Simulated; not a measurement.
Reactions of C4H9N (`CC(C)=CN`).

Gas-phase electronic energies from the program, PBE0-D4/def2-TZVP geometries. CCSD(T)/CBS is the MP2 limit (def2-TZVPP, def2-QZVPP) plus CCSD(T) − MP2 in def2-TZVPP, frozen cores. This one scheme is used for every species. Double bonds are as drawn, so ΔE can hold a change between cis and trans. DFT in def2-TZVPP. One conformer a species, not always the lowest.

| reaction | CCSD(T)/CBS(def2) (kcal/mol) |
| --- | --- |
| `CC(C)=CN` → `CC1CCN1` | ? |
| `CC(C)=CN` + H₂ → `C/C=C/N` + CH₄ | -13.8 |
| `CC(C)=CN` → `CN1CCC1` | ? |
| `CC(C)=CN` → `C=CN(C)C` | 13.8 |
| `CC(C)=CN` + HCl → `CC(C)=CCl` + NH₃ | -0.8 |
| `CC(C)=CN` → `NCC1CC1` | 13.1 |
| `CC(C)=CN` → `C=C(C)CN` | 4.8 |
| `CC(C)=CN` + `O[SiH2]N[SiH3]` → `CN([SiH3])[SiH2]O` + `C/C=C/N` | 12.6 |

Problem. Fill in the missing values. (Estimate.)

Solution. The program gave: `CC(C)=CN` → `CC1CCN1`: +14.6 kcal/mol; `CC(C)=CN` → `CN1CCC1`: +20.4 kcal/mol.

Largest T1 diagnostic: 0.011, for `C=CN(C)C`.

Wall times of runs on species here: CCSD(T)/def2-TZVPP single point (14 runs), 0.1 s to 4.4 min each. They ran on 2 to 4 threads of various AMD EPYC, Arm Neoverse and Intel Xeon processors (where recorded), plus one NVIDIA H100 GPU for one of the runs. Some shared hosts and GPUs; development build.
